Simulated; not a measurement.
Species: Kr. Configuration: [Kr] (the NIST ground configuration).

All-electron calculation, Dirac Kohn-Sham, LDA (Slater exchange, Perdew-Wang correlation), spin-unpolarised, spherical densities, finite nucleus; Fermi nuclear charge, rms radius 4.1884 fm. Program: a radial shooting solver on a logarithmic mesh with Libxc functionals.

Energy parts (eV):
part                       energy
total                  -75839.038
kinetic                 77853.325
electron-nucleus      -183339.674
Hartree                 32181.161
exchange-correlation    -2533.849

Orbitals (lengths in bohr, moments of r in powers of bohr):
| orbital | occ. | eigenvalue (eV) | <r^4> | <r^2> | small-component weight |
|---|---|---|---|---|---|
| 1s1/2 | 2 | -14130.24 | 0.00001392 | 0.002324 | 1.70e-02 |
| 2s1/2 | 2 | -1860.878 | 0.002736 | 0.03976 | 3.38e-03 |
| 2p1/2 | 2 | -1683.216 | 0.001868 | 0.03044 | 3.38e-03 |
| 2p3/2 | 4 | -1629.491 | 0.002029 | 0.03187 | 3.30e-03 |
| 3s1/2 | 2 | -262.9407 | 0.1672 | 0.3248 | 8.28e-04 |
| 3p1/2 | 2 | -200.1897 | 0.1887 | 0.3343 | 7.78e-04 |
| 3p3/2 | 4 | -192.2658 | 0.2037 | 0.3475 | 7.55e-04 |
| 3d3/2 | 4 | -82.4426 | 0.3060 | 0.3786 | 6.36e-04 |
| 3d5/2 | 6 | -81.1383 | 0.3146 | 0.3840 | 6.30e-04 |
| 4s1/2 | 2 | -23.2153 | 12.99 | 2.824 | 1.33e-04 |
| 4p1/2 | 2 | -9.8318 | 33.82 | 4.306 | 9.15e-05 |
| 4p3/2 | 4 | -9.1789 | 37.72 | 4.538 | 8.73e-05 |
| 5s1/2 | 0 | -0.4159 | 7095 | 56.60 | 7.48e-06 |

The highest occupied level is 4p3/2 at -9.179 eV. Summed over all electrons, <r^2> = 39.21 bohr^2, which gives a Langevin (diamagnetic) susceptibility term of -31.1 x 10^-6 cm^3/mol. The electron density at the nucleus is 4.918e+04 e/bohr^3. The density falls to 0.001 e/bohr^3 at r = 4.04 bohr.

The calculation behind this took 0.11 s of wall time on one thread (processor not recorded).
